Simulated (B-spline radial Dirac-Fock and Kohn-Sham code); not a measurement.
Auger decay of the 1s hole in Fr⁺

System: the Fr⁺ ion in the configuration 1s2 2s2 2p6 3s2 3p6 3d10 4s2 4p6 4d10 4f14 5s2 5p6 5d10 6s2 6p6, inside a Watson sphere of charge -1 and radius 1.8 Å (a model of the Madelung potential; inside it an electron's potential energy is raised by 8.0 eV).

The run's input, task.json:

```json
{"items": [{
  "Z": 87,
  "q": 1,
  "cfg": [[1, 0, 2], [2, 0, 2], [2, 1, 6], [3, 0, 2], [3, 1, 6], [3, 2, 10], [4, 0, 2], [4, 1, 6], [4, 2, 10], [4, 3, 14], [5, 0, 2], [5, 1, 6], [5, 2, 10], [6, 0, 2], [6, 1, 6]],
  "A": 223,
  "rrms": 5.6951,
  "watson": [-1, 1.8],
  "do": ["binding", "quiet", "decay"],
  "holes": ["K", "L1", "L2", "L3", "M1", "M2", "M3", "M4", "M5", "N1", "N2", "N3", "N4", "N5", "N6", "N7"]
}]}
```

Run with: `python xray_run.py task.json out`

Calculated with a radial atomic solver, using one-electron (LDA, Dirac) transition rates at Dirac-Fock energies. Kinetic energies are configuration averages from the vacuum level; the two-hole energies are estimated from single-hole states. The rates lack the Breit term, which in heavy atoms raises K-L1L1 and K-L1L2.

```
transition  kinetic energy (eV)  width (meV)  share (%)
    K-L1L1              63556.0          174        9.2
    K-L1L2              64301.6          266       14.1
    K-L2L2              64950.9         20.6        1.1
    K-L1L3              67206.5          171        9.1
    K-L2L3              67887.0          383       20.3
    K-L3L3              70786.8          132        7.0
    K-L1M1              77717.9         70.7        3.8
    K-L1M2              78034.1         61.5        3.3
    K-L2M1              78446.9         43.6        2.3
    K-L1M3              78706.9         41.2        2.2
    K-L2M3              79440.1         77.6        4.1
    K-L1N1              81274.7         18.3        1.0
    K-L3M1              81326.6         27.2        1.4
    K-L1N2              81419.4         15.8        0.8
    K-L1N3              81592.3         10.5        0.6
    K-L3M2              81647.1         68.2        3.6
    K-L2N1              82012.2         10.7        0.6
    K-L3M3              82323.8         54.2        2.9
    K-L2N3              82330.7         19.1        1.0
    K-L3M4              82836.3         13.0        0.7
    K-L3N2              85033.9         16.6        0.9
    K-L3N3              85207.7         13.4        0.7
    K-M1M2              92069.9         10.2        0.5
    K-M2M3              93054.3         14.1        0.7
```

The listed channels hold 92 % of the non-radiative rate. Summed by principal shells, of 1.89 eV in all: KLL 60.9 %, KLM 26.2 %, KLN 6.6 %, KMM 2.7 %, KLO 1.5 %, KMN 1.3 %.
